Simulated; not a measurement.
Vertical ionisation energy (eV) of eight silicon and germanium compounds: PBE beside CAM-B3LYP, computed with an electronic-structure code for isolated molecules in the bases named; differences from unrounded values. The eight are the first of their class met in an unordered collection, after screening for sound electronic states; none was chosen by its value. Functionals give these values as differences of separate SCF runs (ΔSCF), EOM-CCSD as a root; each molecule has one DFT geometry for both levels.

| molecule | basis | CAM-B3LYP | PBE | difference |
|---|---|---|---|---|
| C₅H₈Si, SMILES C#C[C@@H]1C[C@@H]1[SiH3] | def2-SVPD | 9.52 | 9.17 | -0.35 |
| C₃H₁₀OSi₂, SMILES CC(=O)[SiH2]C[SiH3] | def2-SVPD | 9.09 | 8.64 | -0.45 |
| C₃H₉NSi₂, SMILES [Si@H](N[SiH3])(C#C)C | def2-SVPD | 9.48 | 8.89 | -0.59 |
| C₄H₈OSi, SMILES C(CC#C[SiH3])O | def2-SVPD | 9.86 | 9.12 | -0.74 |
| C2H9FOSi2, SMILES OC[Si@H](F)C[SiH3] | def2-SVPD | 10.07 | 9.37 | -0.69 |
| C2H10OSi3, SMILES [SiH2]([SiH2][SiH3])CC=O | def2-SVPD | 9.68 | 8.84 | -0.84 |
| N-(silylmethyl)propan-1-amine (C₄H₁₃NSi), SMILES N(CCC)C[SiH3] | def2-SVPD | 8.68 | 8.43 | -0.25 |
| CH5FGeO, SMILES C[O][GeH2][F] | def2-SVPD | 10.88 | 10.41 | -0.47 |

PBE lies below CAM-B3LYP in 8 and above it in 0 of the eight; the mean signed difference is -0.55 and the largest -0.84 eV.
